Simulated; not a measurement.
Consider the ligand exchange at a Ge–O bond: `B[O][GeH2][CH3]` + `C#CO` → `C#C[O][GeH2][CH3]` + `BO`.

Isolated molecules relaxed with PBE0-D4/def2-TZVP; ΔE leaves out vibrations. CCSD(T)/CBS is the MP2 limit (def2-TZVPP, def2-QZVPP) plus CCSD(T) − MP2 in def2-TZVPP, frozen cores. This one scheme is used for every species. DFT in def2-TZVPP. B3LYP here is the variant with VWN-RPA as its local correlation; programs differ in this. For Ge outer-core shells are correlated without core-valence functions, which leaves a few kJ/mol of doubt a bond. Scalar relativity is left out up to krypton. One conformer a species, not always the lowest.

```csv
level,ΔE (kJ/mol),difference from CCSD(T)/CBS
PBE-D4,-24.1,-2.5
r2SCAN-D4,-24.2,-2.6
ωB97X-V,-21.7,-0.1
ωB97M-V,-21.5,0.1
B2PLYP,-23.1,-1.5
PBE,-23.4,-1.8
r2SCAN,-23.8,-2.2
B3LYP,-22.6,-1.0
HF/def2-TZVPP,-20.2,1.4
SCS-MP2/def2-TZVPP,-22.7,-1.1
CCSD/def2-TZVPP,-20.3,1.3
CCSD(T)/def2-TZVPP,-21.2,0.4
MP2/def2-QZVPP,-24.7,-3.1
HF/CBS(def2),-20.0,1.6
MP2/CBS(def2),-24.9,-3.3
CCSD/CBS(def2),-20.6,1.0
CCSD(T)/CBS,-21.6,0
```

Largest T1 diagnostic among the species: 0.014.

CCSD(T)/CBS has its own doubt, a few kJ/mol and more with outer-core shells, so smaller differences from it don't rank the levels.

Wall times of runs on species here (5 to 11 atoms): PBE-D4/def2-TZVPP single point (4 runs), 0.5 to 2.5 s each; CCSD(T)/def2-TZVPP single point (4 runs), 2.5 s to 4 min each. They ran on 2 to 4 threads of Arm Neoverse V1 or Arm Neoverse V2 (where recorded). Some hosts were shared with other jobs. The program was a development build.
